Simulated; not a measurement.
Reactions of BH$_{8}$NO$_{2}$Si$_{2}$ (`NB(O[SiH3])O[SiH3]`).

Gas-phase electronic energies from the program, PBE0-D4/def2-TZVP geometries. CBS: MP2 limit from def2 TZ/QZ plus the TZ coupled-cluster correction, frozen cores. This one scheme is used for every species. DFT in def2-TZVPP. def2 core potentials past Kr. For Br, Se, Sn outer-core shells are correlated without core-valence functions, which leaves a few kJ/mol of doubt a bond. Scalar relativity is left out up to krypton. Each species was taken in one conformer, which may not be the lowest.

```json
{"reaction": "`NB(O[SiH3])O[SiH3]` + H₂O → `NB(O)O[SiH3]` + `O[SiH3]`", "CCSD/CBS(def2) (eV)": "0.07", "PBE-D4 (eV)": "0.04", "B2PLYP (eV)": "0.00", "CCSD(T)/CBS(def2) (eV)": "0.07"}
{"reaction": "`NB(O[SiH3])O[SiH3]` + `C1CCCC1` → `[SiH3]OBO[SiH3]` + `NC1CCCC1`", "CCSD/CBS(def2) (eV)": "1.63", "PBE-D4 (eV)": "1.60", "B2PLYP (eV)": "1.63", "CCSD(T)/CBS(def2) (eV)": "1.61"}
{"reaction": "`NB(O[SiH3])O[SiH3]` + `CCO` → `CCO[SiH3]` + `NB(O)O[SiH3]`", "CCSD/CBS(def2) (eV)": "0.00", "PBE-D4 (eV)": "0.01", "B2PLYP (eV)": "-0.02", "CCSD(T)/CBS(def2) (eV)": "0.00"}
{"reaction": "`NB(O[SiH3])O[SiH3]` + `OB(O)O[SiH3]` → `OB(O[SiH3])O[SiH3]` + `NB(O)O[SiH3]`", "CCSD/CBS(def2) (eV)": "0.13", "PBE-D4 (eV)": "0.13", "B2PLYP (eV)": "0.13", "CCSD(T)/CBS(def2) (eV)": "0.13"}
{"reaction": "`NB(O[SiH3])O[SiH3]` + `[SH][SnH3]` → `[SiH3][S][SnH3]` + `NB(O)O[SiH3]`", "CCSD/CBS(def2) (eV)": "0.27", "PBE-D4 (eV)": "0.15", "B2PLYP (eV)": "0.30", "CCSD(T)/CBS(def2) (eV)": "0.24"}
{"reaction": "`NB(O[SiH3])O[SiH3]` + `OB(Cl)CF` → `FCB(Cl)O[SiH3]` + `NB(O)O[SiH3]`", "CCSD/CBS(def2) (eV)": "-0.12", "PBE-D4 (eV)": "-0.07", "B2PLYP (eV)": "-0.12", "CCSD(T)/CBS(def2) (eV)": "-0.12"}
{"reaction": "`NB(O[SiH3])O[SiH3]` + `F[SiH](Cl)O[SiH3]` → `[SiH3]OB(O[SiH3])O[SiH3]` + `N[SiH](F)Cl`", "CCSD/CBS(def2) (eV)": "0.25", "PBE-D4 (eV)": "0.23", "B2PLYP (eV)": "0.24", "CCSD(T)/CBS(def2) (eV)": "0.24"}
{"reaction": "`NB(O[SiH3])O[SiH3]` + `O[SiH](Br)O[SiH3]` → `[SiH3]O[SiH](Br)O[SiH3]` + `NB(O)O[SiH3]`", "CCSD/CBS(def2) (eV)": "-0.18", "PBE-D4 (eV)": "-0.13", "B2PLYP (eV)": "-0.17", "CCSD(T)/CBS(def2) (eV)": "-0.17"}
{"reaction": "`NB(O[SiH3])O[SiH3]` + `NB(S)Cl` → `NB(Cl)O[SiH3]` + `NB(S)O[SiH3]`", "CCSD/CBS(def2) (eV)": "0.03", "PBE-D4 (eV)": "0.04", "B2PLYP (eV)": "0.01", "CCSD(T)/CBS(def2) (eV)": "0.03"}
{"reaction": "`NB(O[SiH3])O[SiH3]` + `O[SiH](F)[SeH]` → `F[SiH]([SeH])O[SiH3]` + `NB(O)O[SiH3]`", "CCSD/CBS(def2) (eV)": "-0.14", "PBE-D4 (eV)": "-0.07", "B2PLYP (eV)": "-0.12", "CCSD(T)/CBS(def2) (eV)": "-0.13"}
```

Largest T1 diagnostic: 0.013, for `[SiH3]OBO[SiH3]`.

Wall-clock times of runs on species here (3 to 17 atoms): PBE-D4/def2-TZVPP single point (25 runs), 0.25 to 4.2 s each on 2 to 4 threads, plus one NVIDIA H100 GPU for 5 of the runs; PBE0-D4/def2-TZVPP single point (25 runs), 0.2 to 6 s each on 2 to 4 threads, plus one NVIDIA H100 GPU for 5 of the runs; PBE0-D4/def2-TZVP relaxation (25 runs), 0.8 s to 4.5 min each on 2 to 4 threads, plus one NVIDIA H100 GPU for 6 of the runs; CCSD(T)/def2-TZVPP single point (25 runs), 0.3 s to 12 min each on 2 to 4 threads, plus one NVIDIA H100 GPU for 7 of the runs; PBE0-D4/def2-TZVP vibrational analysis (20 runs), 0.8 s to 3.6 min each on 2 to 4 threads, plus one NVIDIA H100 GPU for 2 of the runs. They ran on various AMD EPYC, Arm Neoverse and Intel Xeon processors (where recorded). Some hosts and some GPUs were shared, and the program was a development build.
